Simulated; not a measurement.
A structure relaxed at PBE-D4/def2-SVP, charge 1, doublet:

Cartesian coordinates in Å:
```
Al 0.066 2.628 -0.427
Al -1.496 -0.543 -1.982
Al 0.671 1.237 2.257
Al 0.954 -2.266 0.653
N -0.633 0.820 -0.667
N -0.042 -0.230 -0.109
N 0.749 -0.219 0.957
N -0.268 -1.427 -0.682
```

Task: Give its formula and point group.

Result: Al4N4⁺ (the lowest doublet isomer of a short search). Point group C2 (tolerance 0.1 Å).

Task: Summarise the bond lengths by kind (pairs closer than 1.2 times the sum of covalent radii, bridged metal pairs left out).

Result: 6 × Al–N 1.95 to 2.08 Å; 3 × N–N 1.33 to 1.35 Å.

The relaxation made no stability test and no search for a lower SCF solution. Another isomer (doublet) lies 0.49 eV lower at r2SCAN-D4/def2-TZVP; other spin states weren't run for this one.

The PBE-D4/def2-SVP relaxation behind this (8 atoms in its input) took 39 s of wall time on 4 threads of Intel Xeon 6975P-C. The host was shared, and the program was a development build.
